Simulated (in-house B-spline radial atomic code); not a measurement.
The outermost shell (largest non-relativistic mean radius) with and without relativity; Dirac values are averaged over j. Computed with a radial B-spline atomic code at the basis-set limit: non-relativistic Hartree-Fock and Dirac-Hartree-Fock, averages of the configuration (point nuclei without relativity, finite nuclei with it).

| ion | configuration | outermost shell | radius non-relativistic (bohr) | radius Dirac (bohr) | radius change (%) | level non-relativistic (eV) | level Dirac (eV) | spin-orbit splitting (eV) |
| --- | --- | --- | --- | --- | --- | --- | --- | --- |
| Ar | [Ne] 3s2 3p6 | 3p | 1.663 | 1.6621 | -0.049254 | -16.082 | -16.064 | 0.20594 |
| Cr | [Ar] 3d5 4s1 | ? | ? | ? | ? | ? | ? | ? |
| Mn | [Ar] 3d5 4s2 | 4s | 3.3494 | 3.3153 | -1.017 | -6.840 | -6.9231 | - |
| Se | [Ar] 3d10 4s2 4p4 | 4p | 2.3089 | 2.3017 | -0.30853 | -10.681 | -10.653 | 0.41046 |
| Nb | [Kr] 4d4 5s1 | 5s | 4.2068 | 4.0509 | -3.7068 | -5.306 | -5.5929 | - |
| Pd | [Kr] 4d10 | 4d | 1.5331 | 1.5504 | 1.1312 | -9.143 | -8.928 | 0.5648 |
| Tb | [Xe] 4f9 6s2 | 6s | 4.7417 | 4.4791 | -5.539 | -4.753 | -5.0473 | - |
| Er | [Xe] 4f12 6s2 | 6s | 4.6164 | 4.3269 | -6.2709 | -4.882 | -5.2272 | - |
| Tm | [Xe] 4f13 6s2 | 6s | 4.5774 | 4.2785 | -6.5297 | -4.924 | -5.2872 | - |
| Pb | [Xe] 4f14 5d10 6s2 6p2 | 6p | 3.4569 | 3.3688 | -2.5496 | -6.527 | -6.4848 | 1.502 |
| No | [Rn] 5f14 7s2 | ? | ? | ? | ? | ? | ? | ? |
| Lr | [Rn] 5f14 7s2 7p1 | ? | ? | ? | ? | ? | ? | ? |
| Db | [Rn] 5f14 6d3 7s2 | 7s | 4.2608 | 3.2784 | -23.057 | -5.473 | -8.0771 | - |
| Og | [Rn] 5f14 6d10 7s2 7p6 | 7p | 2.8203 | 2.6692 | -5.36 | -10.731 | -12.252 | 11.804 |

(1) Fill in the row of Cr.

(2) Fill in the row of No.

(3) Fill in the row of Lr.

Answers

(1) outermost shell: 4s; radius non-relativistic (bohr): 3.8431; radius Dirac (bohr): 3.7938; radius change (%): -1.2821; level non-relativistic (eV): -5.647; level Dirac (eV): -5.7391.

(2) outermost shell: 7s; radius non-relativistic (bohr): 4.8642; radius Dirac (bohr): 4.0298; radius change (%): -17.153; level non-relativistic (eV): -4.639; level Dirac (eV): -5.6962.

(3) outermost shell: 7p; radius non-relativistic (bohr): 5.2528; radius Dirac (bohr): 5.2835; radius change (%): 0.58434; level non-relativistic (eV): -4.155; level Dirac (eV): -3.8426; spin-orbit splitting (eV): 0.96421.

Run times: 28 timed runs behind this took 0.06 to 3.4 s of wall time each (median 0.61 s), on one thread (processor not recorded).
